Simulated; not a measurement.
Q: These are the eigenvalues of the occupied orbitals of an atom or ion with whole-number occupations (hartree). All-electron calculation, Dirac Kohn-Sham, exchange-only PBE, spin-unpolarised, spherical densities, finite nucleus; Fermi nuclear charge, rms radius of each element as measured or else 0.836 A^(1/3) + 0.57 fm. Program: a radial shooting solver on a logarithmic mesh with Libxc functionals.

| orbital | eigenvalue |
|---|---|
| 1s1/2 | -4521.493 |
| 2s1/2 | -885.3919 |
| 2p1/2 | -857.0285 |
| 2p3/2 | -700.2651 |
| 3s1/2 | -255.2372 |
| 3p1/2 | -242.1229 |
| 3p3/2 | -205.6356 |
| 3d3/2 | -184.7108 |
| 3d5/2 | -177.3712 |
| 4s1/2 | -94.40319 |
| 4p1/2 | -88.39033 |
| 4p3/2 | -78.41274 |
| 4d3/2 | -68.79431 |
| 4d5/2 | -66.92117 |
| 4f5/2 | -54.36160 |
| 4f7/2 | -53.83970 |

Which element is it, and in what charge state? The configuration may be excited. Open shells, if any, fill j = l - 1/2 first.

A: Z = 94, plutonium, charge +35: Pu35+ in [Kr] 4d10 4f13. The list shows which subshells hold electrons but not how many an open one holds; the 1s level, -4521.5 hartree, gives Z - s = 95.1 by -(Z - s)^2/2, which with screening and relativity narrows Z to a few neighbours, and the depths of the outer levels then fix element, charge and occupations together.

Time and hardware: the run behind this took 0.13 s (wall time) on one thread (processor not recorded).
